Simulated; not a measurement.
Values are calculated unless marked as measured or tabulated.
Valence configurations of U IV (all share [Rn]). Code: a radial shooting solver on a logarithmic mesh with Libxc functionals. Model: Dirac Kohn-Sham, PBE, spin-unpolarised, spherical densities, finite nucleus; open shells are shared between the two j in proportion to 2j + 1; Fermi nuclear charge, rms radius 5.8571 fm. Order these by energy: 5f2 6d1; 5f1 6d1 7p1; 5f1 7s2; 5f2 7p1; 5f2.5 7p0.5; 5f3; 5f1 6d1 7s1; 5f2.5 6d0.5; 5f1.5 6d1.5; 5f2 7s1.

Answer. From the lowest, in eV above it: 5f3 0.000; 5f2.5 6d0.5 1.910; 5f2 6d1 4.344; 5f2.5 7p0.5 5.169; 5f2 7s1 5.429; 5f1.5 6d1.5 7.331; 5f2 7p1 11.463; 5f1 6d1 7s1 12.598; 5f1 7s2 14.619; 5f1 6d1 7p1 18.923. NIST lists [Rn] 5f3 as the ground configuration; this level of theory agrees among the configurations tried. The energies are those of spherical spin-averaged densities, not of single terms.

Cost: 10 timed runs behind this took 0.2 to 0.23 s of wall time each (median 0.22 s), on one thread (processor not recorded).
